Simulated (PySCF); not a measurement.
Geometry:
| atom | x (Å) | y (Å) | z (Å) |
| --- | --- | --- | --- |
| C1 | 3.063 | 0.245 | -0.123 |
| C2 | 1.654 | -0.046 | -0.514 |
| C3 | 0.597 | 0.060 | 0.299 |
| C4 | 0.804 | 0.478 | 1.636 |
| N5 | 0.964 | 0.819 | 2.720 |
| C6 | -0.846 | -0.198 | -0.061 |
| C7 | -0.984 | -0.872 | -1.425 |
| C8 | -1.468 | -1.110 | 1.001 |
| Si9 | -1.749 | 1.507 | -0.083 |
| H10 | 3.129 | 0.587 | 0.907 |
| H11 | 3.482 | 1.009 | -0.778 |
| H12 | 3.674 | -0.651 | -0.237 |
| H13 | 1.519 | -0.365 | -1.537 |
| H14 | -0.425 | -1.808 | -1.455 |
| H15 | -0.633 | -0.228 | -2.229 |
| H16 | -2.031 | -1.099 | -1.614 |
| H17 | -0.960 | -2.076 | 1.019 |
| H18 | -1.393 | -0.671 | 1.994 |
| H19 | -2.520 | -1.285 | 0.784 |
| H20 | -1.642 | 2.124 | 1.235 |
| H21 | -3.148 | 1.265 | -0.438 |
| H22 | -1.098 | 2.334 | -1.101 |

No solvent, no relativistic terms, one conformer, fast rotation and ring inversion assumed for equivalent nuclei. Coordinates at the GFN2-xTB level; GIAO PBE0/pcSseg-1 shieldings; PySCF 2.14.

Scale: TMS for $^{13}$C (186.93 ppm) and $^{1}$H (31.72 ppm) and $^{29}$Si (349.16 ppm); NH3 for $^{15}$N (267.73 ppm) (reference shieldings calculated alike).

```
                  atoms    nucleus  count  Hirshfeld charge  δ (ppm)
                     C2   $^{13}$C      1             -0.01    147.4
                     C6   $^{13}$C      1             -0.05     29.6
                     C3   $^{13}$C      1              0.01    130.1
                    H13    $^{1}$H      1              0.05     6.29
                    Si9  $^{29}$Si      1              0.31        ?
H14/H15/H16/H17/H18/H19    $^{1}$H      6              0.04     1.34
                     C4   $^{13}$C      1              0.09    122.6
                     C1   $^{13}$C      1             -0.11        ?
            H20/H21/H22    $^{1}$H      3             -0.07     3.91
                     N5   $^{15}$N      1             -0.22    327.8
                  C7/C8   $^{13}$C      2             -0.12        ?
            H10/H11/H12    $^{1}$H      3              0.05        ?
```

Question: Fill in the missing shifts.

Answer: 
- C7/C8: 26.6 ppm, methyl carbon; a saturated carbon with 1 carbon neighbour and no heteroatom attached
- C1: 22.0 ppm, allylic methyl carbon; saturated and bonded to C and H only
- H10/H11/H12: 2.29 ppm, hydrogen on an allylic methyl carbon; allylic position
- Si9: -47.8 ppm, silicon bonded to C, 3 H

Shifts are as computed. Against solution values, carbons near 30 ppm lie about +3 ppm off and those near 130 ppm about +5 ppm. Of 1211 compounds with measured shifts, 218 miss one by over three times the rms of a fit or turn the order of signals round; such compounds aren't used in these exercises. Experimental scales use liquid or dissolved standards, which lie at an offset from isolated NH3 (liquid NH3: subtract about 20 ppm). Unscaled 15N shifts of sp2 nitrogen come out 20 to 40 ppm too high even then.

Time and hardware: the PBE0/pcSseg-1 NMR shielding run behind this (22 atoms in its input) took 2.3 min of wall time on one thread of Intel Xeon at 2.5 GHz, with a peak memory of 1.1 GiB. The host was shared, so the time is rough.
